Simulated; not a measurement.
Values are calculated unless marked as measured or tabulated.
Mc, 115 electrons, occupied as [Rn] 5f14 6d10 7s2 7p3 (a chosen configuration; the ground configuration is not known). Level of theory: non-relativistic Kohn-Sham, PBE, spin-polarised, spherical densities, point nucleus; open shells are filled with parallel spins first (spin-orbit coupling, left out, can overturn this in heavy ions); relativity is left out, which matters for an element this heavy (a radial shooting solver on a logarithmic mesh with Libxc functionals).

X-ray form factor f0, the Fourier transform of the density (f0(0) = 115):

sin(theta)/lambda (1/angstrom),f0 (electrons)
0.05,113.175
0.1,108.685
0.15,103.210
0.2,97.681
0.25,92.342
0.3,87.226
0.4,77.836
0.5,69.849
0.6,63.218
0.8,52.759
1,44.676
1.25,37.239
1.5,32.050
2,24.429

The calculation behind this needed 0.3 s of wall time on one thread (processor not recorded).
